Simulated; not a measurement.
The dubnium ion Db4+, configuration [Rn] 5f14 6d1.

All-electron calculation, Dirac Kohn-Sham, PBE, spin-unpolarised, spherical densities, point nucleus; open shells fill j = l - 1/2 first. Program: a radial shooting solver on a logarithmic mesh with Libxc functionals.

Energy parts (eV):
part                       energy
total                 -1082742.83
kinetic                1466794.70
electron-nucleus      -2922788.35
Hartree                 390050.64
exchange-correlation    -16799.82

Orbitals (lengths in bohr, moments of r in powers of bohr; r(90%) holds 90 % of the orbital's charge):
| orbital | occ. | eigenvalue (eV) | <r> | <r^4> | r(90%) |
|---|---|---|---|---|---|
| 1s1/2 | 2 | -161854.5 | 0.01100 | 9.201e-08 | 0.0208 |
| 2s1/2 | 2 | -31920.78 | 0.04529 | 0.00001157 | 0.0727 |
| 2p1/2 | 2 | -30872.32 | 0.03589 | 6.329e-06 | 0.0621 |
| 2p3/2 | 4 | -23278.76 | 0.04810 | 0.00001576 | 0.0784 |
| 3s1/2 | 2 | -8412.179 | 0.1191 | 0.0004138 | 0.177 |
| 3p1/2 | 2 | -7943.107 | 0.1111 | 0.0003427 | 0.169 |
| 3p3/2 | 4 | -6133.531 | 0.1328 | 0.0006628 | 0.199 |
| 3d3/2 | 4 | -5446.055 | 0.1136 | 0.0004049 | 0.177 |
| 3d5/2 | 6 | -5114.260 | 0.1197 | 0.0004824 | 0.185 |
| 4s1/2 | 2 | -2334.714 | 0.2564 | 0.007923 | 0.367 |
| 4p1/2 | 2 | -2117.000 | 0.2530 | 0.007826 | 0.367 |
| 4p3/2 | 4 | -1615.103 | 0.2937 | 0.01391 | 0.424 |
| 4d3/2 | 4 | -1287.525 | 0.2862 | 0.01356 | 0.423 |
| 4d5/2 | 6 | -1201.654 | 0.2974 | 0.01569 | 0.438 |
| 4f5/2 | 6 | -770.2427 | 0.2782 | 0.01374 | 0.425 |
| 4f7/2 | 8 | -745.7218 | 0.2835 | 0.01471 | 0.433 |
| 5s1/2 | 2 | -589.3624 | 0.5151 | 0.1229 | 0.726 |
| 5p1/2 | 2 | -497.4134 | 0.5283 | 0.1394 | 0.750 |
| 5p3/2 | 4 | -361.8131 | 0.6120 | 0.2510 | 0.869 |
| 5d3/2 | 4 | -231.2817 | 0.6599 | 0.3638 | 0.956 |
| 5d5/2 | 6 | -211.6056 | 0.6873 | 0.4289 | 0.996 |
| 6s1/2 | 2 | -123.0505 | 1.107 | 2.652 | 1.57 |
| 6p1/2 | 2 | -93.9024 | 1.209 | 3.913 | 1.73 |
| 6p3/2 | 4 | -70.4754 | 1.451 | 8.099 | 2.08 |
| 5f5/2 | 6 | -64.2379 | 0.8822 | 1.578 | 1.37 |
| 5f7/2 | 8 | -60.8837 | 0.9068 | 1.784 | 1.41 |
| 6d3/2 | 1 | -38.9827 | 1.913 | 26.47 | 2.81 |
| 6d5/2 | 0 | -37.1081 | 2.003 | 31.55 | 2.94 |

The highest occupied level is 6d3/2 at -38.983 eV. The density falls to 0.001 e/bohr^3 at r = 3.25 bohr. For comparison, the ionisation energy in NIST's Atomic Spectra Database is 43 eV (theoretical). In exact Kohn-Sham theory the highest level is minus the ionisation energy, but local and semilocal functionals leave it too shallow, through self-interaction and a potential that decays too fast; potentials with the right tail come closer.

Beside tabulated values, note that spin-unpolarised runs miss the spin-polarisation part of the exchange energy of open shells.

The calculation behind this took 0.26 s of wall time on one thread (processor not recorded).
